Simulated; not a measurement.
Question: The mean radii <r> (bohr) of the occupied orbitals of an atom or ion are listed with their occupations. Calculated with a radial shooting solver on a logarithmic mesh with Libxc functionals: scalar-relativistic Kohn-Sham, r2SCAN, spin-polarised, spherical densities, finite nucleus; meta-GGA in the generalised Kohn-Sham scheme; Fermi nuclear charge, rms radius of each element as measured or else 0.836 A^(1/3) + 0.57 fm.

| orbital | occ. | <r> |
|---|---|---|
| 1s down | 1 | 0.01366 |
| 1s up | 1 | 0.01366 |
| 2s up | 1 | 0.05731 |
| 2s down | 1 | 0.05731 |
| 2p up | 3 | 0.05339 |
| 2p down | 3 | 0.05339 |
| 3s up | 1 | 0.1473 |
| 3s down | 1 | 0.1471 |
| 3p up | 3 | 0.1513 |
| 3p down | 3 | 0.1511 |
| 3d up | 5 | 0.1376 |
| 3d down | 5 | 0.1373 |
| 4s up | 1 | 0.3084 |
| 4s down | 1 | 0.3091 |
| 4p up | 3 | 0.3269 |
| 4p down | 3 | 0.3278 |
| 4d up | 5 | 0.3308 |
| 4d down | 5 | 0.3319 |
| 4f up | 6 | 0.3109 |

Name the element and its charge. Open shells, if any, are filled with parallel spins first.

Answer: Z = 92, uranium, charge +40: U40+ in [Kr] 4d10 4f6. The 1s radius gives Z: for a bare nucleus <r> = (2 gamma + 1)/(2Z) with gamma = sqrt(1 - (Z/c)^2), 0.01349 bohr for Z = 92, and screening makes it slightly larger (0.01366 here). The occupations add up to 52, and the charge is Z minus that.

Run time: the calculation behind this took 0.17 s (wall time) on one thread (processor not recorded).
